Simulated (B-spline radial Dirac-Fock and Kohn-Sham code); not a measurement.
# Satellites and hypersatellites of the K lines of Bh³³⁺

System: bohrium as Bh³³⁺, 1s2 2s2 2p6 3s2 3p6 3d10 4s2 4p6 4d10 4f14 5s2 5p6 5d6 (predicted ground configuration).

Input of the calculation (task.json; shells as n, l, electrons):

```json
{"items": [{
  "Z": 107,
  "q": 33,
  "cfg": [[1, 0, 2], [2, 0, 2], [2, 1, 6], [3, 0, 2], [3, 1, 6], [3, 2, 10], [4, 0, 2], [4, 1, 6], [4, 2, 10], [4, 3, 14], [5, 0, 2], [5, 1, 6], [5, 2, 6]],
  "A": 270,
  "rrms": 5.9733,
  "do": ["binding", "quiet", "double"]
}]}
```

Launch: `python xray_run.py task.json out`

Model: ΔSCF Dirac-Fock with Breit, self-energy and vacuum polarisation, finite nucleus, configuration average. Program: a radial atomic solver. Each two-hole energy is an average over J within one jj subconfiguration, not an observable level; in light atoms, where LS coupling holds, the j-resolved values are not observed lines, and for a K spectator the Kα1 hypersatellite is nearly forbidden. Electron correlation is not included.

Lines without a spectator: Kα2 (K-L2) 136103.1 eV, Kα1 (K-L3) 144385.6 eV, Kβ3 (K-M2) 160319.2 eV, Kβ1 (K-M3) 162319.0 eV. Shifts in eV with one spectator hole (a dash: not computed, or left out as unreliable):

| spectator hole | Kα2 | Kα1 | Kβ3 | Kβ1 |
| --- | --- | --- | --- | --- |
| K (1s) | +1883.4 | +2233.0 | +2510.5 | +2596.1 |
| L2 (2p1/2) | +296.1 | +468.0 | – | +734.9 |
| L3 (2p3/2) | +118.4 | +167.5 | +362.9 | – |
| M2 (3p1/2) | – | +85.4 | +129.9 | +158.6 |
| M3 (3p3/2) | +22.16 | – | +72.9 | +81.2 |
| M4 (3d3/2) | +4.85 | +5.03 | – | – |
| M5 (3d5/2) | -1.56 | +5.92 | – | – |
